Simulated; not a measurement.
All-electron atom: Np10+ in [Hg] 5f1 6p2. Method: scalar-relativistic Kohn-Sham, PBEsol, spin-polarised, spherical densities, finite nucleus; open shells are filled with parallel spins first (spin-orbit coupling, left out, can overturn this in heavy ions); Fermi nuclear charge, rms radius 5.7436 fm; computed with a radial shooting solver on a logarithmic mesh with Libxc functionals.

Radial electron density D(r) = 4 pi r^2 rho(r):

| r (bohr) | D(r) (e/bohr) | spin D(r) |
|---|---|---|
| 0.0008291 | 18.25 | -0.000106 |
| 0.001106 | 26.51 | -0.000143 |
| 0.001475 | 37.80 | -0.000176 |
| 0.001967 | 52.62 | -0.000176 |
| 0.002624 | 70.95 | -0.0000663 |
| 0.0035 | 91.76 | 0.000335 |
| 0.004668 | 112.4 | 0.00143 |
| 0.006176 | 128.0 | 0.00397 |
| 0.008237 | 134.8 | 0.00958 |
| 0.01099 | 130.1 | 0.0206 |
| 0.01465 | 120.4 | 0.0393 |
| 0.01954 | 120.7 | 0.0642 |
| 0.02607 | 143.3 | 0.0834 |
| 0.03477 | 175.2 | 0.0727 |
| 0.04637 | 180.5 | 0.0229 |
| 0.06185 | 153.9 | -0.00361 |
| 0.08249 | 149.2 | 0.0897 |
| 0.11 | 175.3 | 0.212 |
| 0.1467 | 153.1 | 0.193 |
| 0.1957 | 109.4 | 0.343 |
| 0.261 | 124.0 | 0.568 |
| 0.3482 | 110.1 | 0.122 |
| 0.4643 | 57.22 | 0.283 |
| 0.6144 | 40.78 | 1.06 |
| 0.8195 | 30.81 | 0.994 |
| 1.093 | 15.11 | 2.01 |
| 1.458 | 6.330 | 2.64 |
| 1.944 | 1.677 | 1.09 |
| 2.593 | 0.1573 | 0.125 |
| 3.459 | 0.003439 | 0.00307 |

D(r) has 4 maxima, at r = 0.00844, 0.0418, 0.116, 0.287 bohr, and minima at 0.0169, 0.0737, 0.205 bohr, inside which lie 1.83, 10.85, 30.10 electrons.

Timing: the run behind this took 0.3 s on one thread (processor not recorded).
